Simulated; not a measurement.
Initial-state core-level shifts of the uranium ion U3+ when its valence configuration changes from [Rn] 5f3. All-electron calculation, scalar-relativistic Kohn-Sham, BLYP, spin-polarised, spherical densities, finite nucleus; open shells are filled with parallel spins first (spin-orbit coupling, left out, can overturn this in heavy ions); Fermi nuclear charge, rms radius 5.8571 fm. Program: a radial shooting solver on a logarithmic mesh with Libxc functionals. Shifts are changes of the shell-averaged eigenvalues in eV (positive: less bound); the change of the density at the nucleus, which sets a Mossbauer isomer shift, is in e/bohr^3, on a base of 6.769e+06.

| valence | 3p | 3d | 4p | 5d | density at nucleus |
|---|---|---|---|---|---|
| 5f2.5 6d0.5 | -2.683 | -2.672 | -2.644 | -2.399 | +43.5 |
| 5f1 7p2 | -18.130 | -18.104 | -17.866 | -16.498 | +234.9 |
| 5f1.5 6d1.5 | -8.371 | -8.337 | -8.231 | -7.386 | +137.8 |
| 5f1.5 6d0.5 7p1 | -11.682 | -11.658 | -11.519 | -10.612 | +157.4 |
| 5f2.5 7s0.5 | -3.620 | -3.613 | -3.572 | -3.318 | +187.7 |
| 5f0.5 6d2.5 | -14.434 | -14.374 | -14.158 | -12.562 | +240.4 |
| 5f2 7s1 | -7.436 | -7.423 | -7.329 | -6.774 | +392.9 |
| 5f2 6d1 | -5.476 | -5.454 | -5.391 | -4.864 | +89.5 |
| 5f2 7s0.5 7p0.5 | -8.076 | -8.063 | -7.970 | -7.404 | +250.1 |

Run times: 10 timed runs behind this took 0.31 to 0.34 s of wall time each (median 0.33 s), on one thread (processor not recorded).
